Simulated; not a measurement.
The lithium ion Li2+, configuration 1s0.5 2p0.5 (fractional occupations, a model configuration). Calculated with a radial shooting solver on a logarithmic mesh with Libxc functionals: Dirac Kohn-Sham, PBE, spin-unpolarised, spherical densities, point nucleus; open shells fill j = l - 1/2 first.

Unscreened Slater integrals over Kohn-Sham orbitals (cm^-1). Large and small components are both included. Empty in this configuration: 2s1/2.

integral          value
F0(2p1/2,2p1/2)  107410
F0(2p1/2,1s1/2)  145510
G1(2p1/2,1s1/2)   25953
F0(2p1/2,2s1/2)   98348
G1(2p1/2,2s1/2)   56216
F0(1s1/2,1s1/2)  415660
F0(1s1/2,2s1/2)  129300
G0(1s1/2,2s1/2)   12403
F0(2s1/2,2s1/2)   92592

Timing: the calculation behind this needed 0.06 s on one thread (processor not recorded).
